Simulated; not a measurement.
Reactions of C4H16BNSi2, SMILES `BN([SiH2]C)[Si](C)(C)C`.

Isolated molecules relaxed with PBE0-D4/def2-TZVP; ΔE leaves out vibrations. CBS: MP2 limit from def2 TZ/QZ plus the TZ coupled-cluster correction, frozen cores. This one scheme is used for every species, atoms too. For atomizations the MP2-based limit and the directly extrapolated one differ by several kJ/mol either way, and by 10 to 25 for some Ge, Se and Sn compounds, so smaller differences from it don't rank the levels. Functionals use def2-TZVPP. Open shells (•) are unrestricted, without spin–orbit coupling. Spin–orbit coupling would lower the free atoms: a little for B, C, Si. def2 core potentials past Kr. Bonds to Ga, In, Se are less sure, by a few kJ/mol each and by 10 to 20 or more in all where they break to atoms, as the def2 sets lack core-valence functions. Scalar relativity is left out up to krypton. Each species was taken in one conformer, which may not be the lowest.

```tsv
reaction	B2PLYP (kcal/mol)	B97M-V (kcal/mol)	MP2/CBS(def2) (kcal/mol)	CCSD(T)/CBS(def2) (kcal/mol)
`BN([SiH2]C)[Si](C)(C)C` + `[OH][Ga]([F])[F]` → `C[O][Ga]([F])[F]` + `BN([SiH2]C)[SiH](C)C`	24.0	25.8	28.1	26.2
`BN([SiH2]C)[Si](C)(C)C` + `[OH][In]([Cl])[Cl]` → `C[Si](C)(C)[O][In]([Cl])[Cl]` + `BN[SiH2]C`	-17.2	-15.8	-15.1	-15.7
`BN([SiH2]C)[Si](C)(C)C` + H₂ → `BN([SiH2]C)[SiH](C)C` + CH₄	-7.5	-6.3	-3.7	-5.0
`BN([SiH2]C)[Si](C)(C)C` → `BN([SiH](C)C)[SiH](C)C`	0.6	0.6	0.6	0.6
`BN([SiH2]C)[Si](C)(C)C` → `BN(C)[SiH2]C` + `C[Si]C`	83.4	87.9	93.3	87.8
`BN([SiH2]C)[Si](C)(C)C` + `Cl[Si](Cl)(Cl)[SeH]` → `C[Si](C)(C)[Se][Si](Cl)(Cl)Cl` + `BN[SiH2]C`	-7.9	-6.8	-9.9	-8.0
`BN([SiH2]C)[Si](C)(C)C` → B• + 4 C• + 16 H• + N• + 2 Si•	2142.7	2172.7	2178.9	2164.3
`BN([SiH2]C)[Si](C)(C)C` → `BN([SiH2]C)[SiH](C)C` + `[CH2]` (triplet)	111.9	115.8	118.9	115.3
`BN([SiH2]C)[Si](C)(C)C` + `CSCO` → `COCSC` + `BN([SiH2]C)[SiH](C)C`	19.3	20.6	22.5	21.2
`BN([SiH2]C)[Si](C)(C)C` + `C[SiH](C)C` → `C[Si](C)(C)C` + `BN([SiH2]C)[SiH](C)C`	0.2	1.1	0.6	0.6
```

Largest T1 diagnostic: 0.015, for `[OH][Ga]([F])[F]`.

Wall-clock times of runs on species here (2 to 24 atoms): PBE0-D4/def2-TZVPP single point (19 runs), 0.05 to 16 s each on 2 to 5 threads, plus one NVIDIA H100 GPU for 6 of the runs; PBE0-D4/def2-TZVP vibrational analysis (13 runs), 0.15 s to 5.2 min each on 2 to 4 threads. They ran on various AMD EPYC, Arm Neoverse and Intel Xeon processors (where recorded). Some hosts and some GPUs were shared with other jobs. The program was a development build.
